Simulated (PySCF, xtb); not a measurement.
# CH3BF2: 3 structures ranked

3 gas-phase structures of CH3BF2, found in a search over its isomers (lower ones may exist). Each was relaxed with GFN2-xTB; where two conformers were screened, the lower at r2SCAN-D4/def2-SVP is listed:

A. `BC(F)F`, a singlet
B. `FBCF`, a singlet
C. `CB(F)F`, a singlet

Question: Make a reasoned guess at their ranking by r2SCAN-D4/def2-SVP single-point energy.

Answer: Calculated order at r2SCAN-D4/def2-SVP: C (0.000), B (2.911), A (5.144) eV.

Energies above the lowest of each column, in eV:

```csv
structure,GFN2-xTB,HF/STO-3G,r2SCAN-D4/def2-SVP
C,0.000,0.000,0.000
B,1.761,2.493,2.911
A,3.276,4.631,5.144
```

Every level run on C puts it lowest or level with the lowest. Some further structures that were screened fall inside this span and aren't listed. Flexible structures stand in one conformer each, not always the lowest. Frequencies (B3LYP/6-31G*) were run for B alone.

Programs: PySCF 2.14.0, xtb 6.7.1 (Pople sets with spherical d functions).

Wall time of the runs with 7 atoms in the input: PySCF (10 runs), 0.76 to 69 s each. They ran on 2 threads of Arm Neoverse V1. The hosts were shared with other jobs.
